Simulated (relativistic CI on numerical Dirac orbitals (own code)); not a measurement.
**Energy levels of No XXV**

Calculated at this level of theory: Dirac-Coulomb-Breit CI, separate exchange-only KLI orbitals for each configuration, QED by a radiative potential, unscaled Slater integrals (own radial code, finite nucleus).

CI space (outside the closed core [Kr] 4d10 4f14): 5s2 5p6 5d10, 5s2 5p6 5d9 5f, 5s2 5p6 5d9 6s, 5s2 5p6 5d9 5g, 5s2 5p5 5d10 5f, 5s2 5p6 5d9 6p, 5s2 5p5 5d10 5g, 5s2 5p6 5d9 6d, 5s 5p6 5d10 5f. Double excitations out of closed p, d and f shells are left out; levels of such configurations are missing from the list, as are those of other unlisted configurations, and high levels can miss mixing partners.

```
No.   Configuration  Term  J  E (cm⁻¹)    %  Landé g         jj configuration (%)
  1    5s2 5p6 5d10    1S  0         0  100                          closed (100)
  2  5s2 5p6 5d9 5f   3P°  0   1214069  100                   5d5/2^5 5f5/2 (100)
  3  5s2 5p6 5d9 5f   3P°  1   1229181   80    1.299           5d5/2^5 5f5/2 (89)
  4  5s2 5p6 5d9 6s    3D  3   1236622  100    1.331             5d5/2^5 6s (100)
  5  5s2 5p6 5d9 6s    1D  2   1246169   55    1.072             5d5/2^5 6s (100)
  6  5s2 5p6 5d9 5f   3H°  5   1252456   58    1.024           5d5/2^5 5f5/2 (99)
  7  5s2 5p6 5d9 5f   3D°  2   1253936   51    1.187           5d5/2^5 5f5/2 (86)
  8  5s2 5p6 5d9 5f   3F°  3   1269677   58    1.095           5d5/2^5 5f5/2 (92)
  9  5s2 5p6 5d9 5f   3G°  4   1273797   48    1.029           5d5/2^5 5f5/2 (98)
 10  5s2 5p6 5d9 5f   3H°  6   1274546  100    1.165          5d5/2^5 5f7/2 (100)
 11  5s2 5p6 5d9 5f   1D°  2   1282584   52    1.038           5d5/2^5 5f7/2 (85)
 12  5s2 5p6 5d9 5f   3F°  4   1301756   64    1.148           5d5/2^5 5f7/2 (99)
 13  5s2 5p6 5d9 5f   3G°  5   1311834   80    1.159          5d5/2^5 5f7/2 (100)
 14  5s2 5p6 5d9 5f   1F°  3   1318830   43    1.103           5d5/2^5 5f7/2 (91)
 15  5s2 5p6 5d9 5f   3D°  1   1344232   77    0.707           5d5/2^5 5f7/2 (50)
 16  5s2 5p6 5d9 6s    3D  1   1394127  100    0.496     5d3/2^3 5d5/2^6 6s (100)
 17  5s2 5p6 5d9 6s    3D  2   1400583   55    1.089     5d3/2^3 5d5/2^6 6s (100)
 18  5s2 5p6 5d9 5f   3H°  4   1404065   79    0.842   5d3/2^3 5d5/2^6 5f5/2 (98)
 19  5s2 5p6 5d9 5f   1D°  2   1413320   48    0.976   5d3/2^3 5d5/2^6 5f5/2 (84)
 20  5s2 5p6 5d9 5f   3D°  2   1432614   48    1.125   5d3/2^3 5d5/2^6 5f7/2 (83)
 21  5s2 5p6 5d9 5f   3G°  3   1442538   72    0.827   5d3/2^3 5d5/2^6 5f5/2 (90)
 22  5s2 5p6 5d9 5f   1H°  5   1446860   43    1.044   5d3/2^3 5d5/2^6 5f7/2 (99)
 23  5s2 5p6 5d9 5f   1F°  3   1463681   36    1.133   5d3/2^3 5d5/2^6 5f7/2 (89)
 24  5s2 5p6 5d9 5f   3G°  4   1466271   47    1.071   5d3/2^3 5d5/2^6 5f7/2 (99)
 25  5s2 5p6 5d9 6p   3P°  2   1543685   52    1.303          5d5/2^5 6p1/2 (100)
 26  5s2 5p6 5d9 6p   3F°  3   1548347   46    1.105          5d5/2^5 6p1/2 (100)
 27  5s2 5p6 5d9 5f   1P°  1   1658163   75    0.955   5d3/2^3 5d5/2^6 5f5/2 (47)
 28  5s2 5p6 5d9 6p   3F°  2   1701481   77    0.758  5d3/2^3 5d5/2^6 6p1/2 (100)
 29  5s2 5p6 5d9 6p   3D°  1   1731911   38    0.888   5d3/2^3 5d5/2^6 6p1/2 (78)
 30  5s2 5p6 5d9 6p   3F°  4   1888797  100    1.248          5d5/2^5 6p3/2 (100)
 31  5s2 5p6 5d9 6p   1D°  2   1896291   49    1.200          5d5/2^5 6p3/2 (100)
 32  5s2 5p6 5d9 6p   1P°  1   1897782   60    1.140           5d5/2^5 6p3/2 (99)
 33  5s2 5p6 5d9 6p   3D°  3   1906662   72    1.239          5d5/2^5 6p3/2 (100)
 34  5s2 5p6 5d9 6p   3P°  0   2034900  100           5d3/2^3 5d5/2^6 6p3/2 (100)
 35  5s2 5p6 5d9 6p   3D°  1   2051369   46    0.996   5d3/2^3 5d5/2^6 6p3/2 (99)
 36  5s2 5p6 5d9 6p   3F°  3   2051516   52    1.067  5d3/2^3 5d5/2^6 6p3/2 (100)
 37  5s2 5p6 5d9 6p   3D°  2   2061734   54    1.063  5d3/2^3 5d5/2^6 6p3/2 (100)
 38  5s2 5p6 5d9 6d    3S  1   2339718   46    1.631           5d5/2^5 6d3/2 (97)
 39  5s2 5p6 5d9 6d    3G  4   2351390   52    1.041          5d5/2^5 6d3/2 (100)
 40  5s2 5p6 5d9 6d    3D  2   2356450   50    1.200           5d5/2^5 6d3/2 (99)
 41  5s2 5p6 5d9 6d    3F  3   2362772   48    1.090          5d5/2^5 6d3/2 (100)
 42  5s2 5p6 5d9 6d    1P  1   2405009   56    1.126           5d5/2^5 6d5/2 (97)
 43  5s2 5p6 5d9 6d    3G  5   2408288  100    1.198          5d5/2^5 6d5/2 (100)
 44  5s2 5p6 5d9 6d    3D  3   2419635   60    1.189          5d5/2^5 6d5/2 (100)
 45  5s2 5p6 5d9 6d    1D  2   2420134   48    1.179           5d5/2^5 6d5/2 (99)
```

Energies count from the lowest computed level; ° marks odd parity. Filled j subshells are mostly left out of the jj labels.

The mean weight of the leading LS term, summed over parents, in these 45 levels is 64 %, and that of the leading jj configuration (from the same eigenvectors) 94 %, so jj coupling describes them better and the LS labels are nominal.

At this charge energies of transitions that change n are usually good to better than 1 %, and those within a shell (Δn = 0) to a few per cent.

LS names give the leading component of a level, which can be under half, so a name can repeat, a term be missing and a line seem to break the LS rules.

Run time: the calculation behind this took 1.5 s (wall time) on one thread of Arm Neoverse N1. The host was shared with other jobs, which can slow a run.
